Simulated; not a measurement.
Molecule: BNH, net charge -1, singlet state. 
Coordinates optimised at B3LYP-D3(BJ)/def2-TZVP:
SMILES: [B-]=N
```xyz
3

B      0.0315     0.0000    -0.8629
N     -0.0472     0.0000     0.4180
H      0.1730     0.0000     1.3885
```
Charge -1, spin multiplicity 1.

Basis-set convergence of Hartree-Fock and CCSD correlation energies (hartree) with the program. Correlated levels leave the core frozen; radicals and triplets are spin-unrestricted; no spin-orbit term is included. No relativistic terms.

```tsv
basis	functions	E(HF)	E(corr, CCSD)
def2-SVPD	48	-79.61203	-0.27807
def2-TZVPPD	91	-79.70262	-0.31870
def2-QZVPPD	159	___	___
```

Complete the blanks.


- def2-QZVPPD, E(HF): -79.70630
- def2-QZVPPD, E(corr, CCSD): -0.33459
